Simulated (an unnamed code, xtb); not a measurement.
One start relaxed at several levels (xtb for GFN2-xTB, else the unnamed code in def2-TZVP; the unnamed code runs restricted): ClH5O2Si2, drawn as O[Si](O)([SiH3])Cl.

```xyz
10

O     -1.1536    -0.8793     1.4316
Si    -0.1063     1.1707    -0.8531
O      1.1513    -1.6810     0.0443
Cl     1.5153     0.5263     2.2136
Si     0.3206    -0.3451     0.7321
H     -1.6664    -1.2639     0.6767
H     -0.9455     0.5612    -1.8952
H     -0.8128     2.3138    -0.2566
H      1.1602     1.6276    -1.4441
H      0.5370    -2.0303    -0.6495
```
Charge 0, spin multiplicity 1.

The start has about Cs symmetry, which a relaxation tends to keep; saddle points are then followed down their imaginary modes, and whether a run stops on one can hang on numerical noise. Bonds are judged by distance (1.2 times the sum of covalent radii, 1.32 for bridging hydrogen, 1.5 where pieces are held stiffly; atoms across a flat four-ring of two O, N, S or halogen bridges, and doubly bridged s-block atoms, are not joined).

```json
[
 {"level": "GFN2-xTB", "first stationary point": "first-order saddle, 116i cm⁻¹", "lowering from it (kcal/mol)": "4.2", "final structure": "same bonds", "point group": "C1", "Cl–Si bonds (Å)": "2.054", "O–Si bonds (Å)": "1.616 to 1.633", "Si–Si bonds (Å)": "2.293", "lowest mode (cm⁻¹)": "19", "rough cost (core-s, shared machine)": "-"},
 {"level": "PBE", "first stationary point": "first-order saddle, 165i cm⁻¹", "lowering from it (kcal/mol)": "3.8", "final structure": "same bonds", "point group": "C1", "Cl–Si bonds (Å)": "2.093", "O–Si bonds (Å)": "1.646 to 1.658", "Si–Si bonds (Å)": "2.343", "lowest mode (cm⁻¹)": "95", "rough cost (core-s, shared machine)": "800"},
 {"level": "B3LYP (VWN5)", "first stationary point": "___", "lowering from it (kcal/mol)": "___", "final structure": "same bonds", "point group": "C1", "Cl–Si bonds (Å)": "___", "O–Si bonds (Å)": "___", "Si–Si bonds (Å)": "___", "lowest mode (cm⁻¹)": "99", "rough cost (core-s, shared machine)": "1000"}
]
```

Task: Estimate the withheld B3LYP (VWN5) entries.

Result: 
- B3LYP (VWN5), first stationary point: first-order saddle, 176i cm⁻¹
- B3LYP (VWN5), Cl–Si bonds (Å): 2.091
- B3LYP (VWN5), O–Si bonds (Å): 1.633 to 1.644
- B3LYP (VWN5), Si–Si bonds (Å): 2.341
- B3LYP (VWN5), lowering from it (kcal/mol): 4.2

GFN2-xTB: Another start of this set ends 51.8 kcal/mol lower at this level (O[SiH2]O[SiH2]Cl; C1).
PBE: Another start of this set ends 20.4 kcal/mol lower at this level (O[Si@H](Cl)O[SiH3]; C1).
B3LYP (VWN5): Another start of this set ends 27.0 kcal/mol lower at this level (O[Si@H](Cl)O[SiH3]; C1).
